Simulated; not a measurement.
The xenon ion Xe4+, 50 electrons, occupied as [Kr] 4d10 5s2 5p2. Calculated with a radial shooting solver on a logarithmic mesh with Libxc functionals: scalar-relativistic Kohn-Sham, exchange-only B88, spin-polarised, spherical densities, finite nucleus; open shells are filled with parallel spins first (spin-orbit coupling, left out, can overturn this in heavy ions); Fermi nuclear charge, rms radius 4.7859 fm.

Radial electron density D(r) = 4 pi r^2 rho(r):

```
   r/bohr * D(r) (the largest magnitude, 89.2, reaches the edge; | marks zero)
 0.003924 |           *
 0.005234 |                *
 0.006981 |                       *
  0.00931 |                               *
  0.01242 |                                      *
  0.01656 |                                          *
  0.02209 |                                          *
  0.02946 |                                      *
   0.0393 |                                     *
  0.05241 |                                           *
   0.0699 |                                                     *
  0.09324 |                                                      *
   0.1244 |                                            *
   0.1659 |                                        *
   0.2212 |                                              *
    0.295 |                                        *
   0.3935 |                     *
   0.5249 |               *
      0.7 |                 *
   0.9337 |           *
    1.245 |    *
    1.661 |  *
    2.215 |*
    2.955 *
    3.941 *
    5.256 *
```

D(r) has 4 maxima, at r = 0.0187, 0.0827, 0.236, 0.673 bohr, and minima at 0.0363, 0.156, 0.492 bohr, inside which lie 1.98, 11.19, 28.94 electrons.

Cost: the run behind this needed 0.18 s of wall time on one thread (processor not recorded).
